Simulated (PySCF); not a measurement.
Several molecules and their computed UV-vis stick spectra, shuffled. Method: PySCF, TDDFT PBE0/def2-SVPD, vertical, gas phase, core orbitals frozen in the response. Geometries: GFN2-xTB; one conformer of each isolated species. Triplets are in the Tamm–Dancoff approximation.

A. `C=C1C=C1OCC(F)(F)F`
B. `[SiH3]O[Si@@H]1[SiH2]CS1`
C. `C=C[SiH2][C@@H](Cl)CF`
D. `CO[Si@H](N)O`

Lowest singlet levels (six at most, fewer where fewer were computed) with oscillator strengths:

1. 4.81 eV (f 0.004); 5.32 eV (f 0.011); 5.52 eV (f 0.020); 5.76 eV (f 0.007); 6.01 eV (f 0.020); 6.06 eV (f 0.031); T1 4.44 eV
2. 6.95 eV (f 0.044); 7.49 eV (f 0.009); 7.57 eV (f 0.010); 7.96 eV (f 0.015); 8.03 eV (f 0.012); 8.09 eV (f 0.020); T1 6.64 eV
3. 6.33 eV (f 0.042); 6.62 eV (f 0.018); 6.73 eV (f 0.044); 7.15 eV (f 0.002); 7.24 eV (f 0.007); 7.26 eV (f 0.228); T1 4.29 eV
4. 4.89 eV (f 0.025); 5.30 eV (f 0.006); 5.94 eV (f 0.016); 6.33 eV (f 0.009); 6.52 eV (f 0.046); 6.75 eV (f 0.168); T1 3.62 eV

Question: Match each spectrum to its molecule.

Answer: 1 = B, 2 = D, 3 = C, 4 = A.
- A: S1 at 4.89 eV, HOMO→LUMO (97%); Löwdin shares by element: HOMO carbon 86% or more; LUMO carbon 66% or more, oxygen 10%, hydrogen 10% or more; HOMO -6.03 and LUMO -0.08 eV.
- B: S1 at 4.81 eV, HOMO→LUMO (91%); Löwdin shares by element: HOMO sulfur 69%, carbon 11%, silicon 8% or more; LUMO silicon 45% or more, sulfur 19%, hydrogen 8% or more (atoms not listed hold the other 28%); HOMO -6.94 and LUMO -0.86 eV.
- C: S1 at 6.33 eV, HOMO→LUMO (72%), HOMO-1→LUMO (21%); Löwdin shares by element: HOMO carbon 47% or more, chlorine 27% (atoms not listed hold the other 26%); LUMO carbon 65% or more, silicon 10%, hydrogen 5% or more (atoms not listed hold the other 20%); HOMO -8.00 and LUMO -0.71 eV.
- D: S1 at 6.95 eV, HOMO→LUMO (87%), HOMO→LUMO+1 (12%); Löwdin shares by element: HOMO nitrogen 71%, hydrogen 14% or more, silicon 8%; LUMO silicon 32%, oxygen 24% or more, hydrogen 19% or more (atoms not listed hold the other 25%); HOMO -7.79 and LUMO 0.42 eV.
A and B have S1 within 0.09 eV of each other; their strongest listed levels stand at 6.75 eV (f 0.168) and 6.06 eV (f 0.031).

Without π bonds the low states are Rydberg-like; a valence basis with one diffuse set may place them up to an eV too high.

Run times: 4 timed runs behind this (TDDFT PBE0/def2-SVPD; inputs of 12 to 15 atoms) needed 32 to 90 s of wall time each, on one thread of various Arm Neoverse and Intel Xeon processors. The hosts were shared, so the times are rough.
